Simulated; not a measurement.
Input:

Input:
```yaml
crystal:
  periodic: [false, false, false]
  atoms:
    - {symbol: Cu, position_ang: [-0.00000000, -0.00000000, -0.05029224]}
    - {symbol: H, position_ang: [0.00000000, 0.00000000, 1.45847494]}
basis:
  gaussian:
    orbitals: def2-TZVPD
hamiltonian:
  xc: {name: CAM-B3LYP}
total_charge: 1
magnetization: {spin_polarized: true, initial_magnetization: 1}
output: {forces: true}
```

Which total energy does the run end on?

-1640.84081 Eh (CAM-B3LYP/def2-TZVPD). The basis has 57 functions.
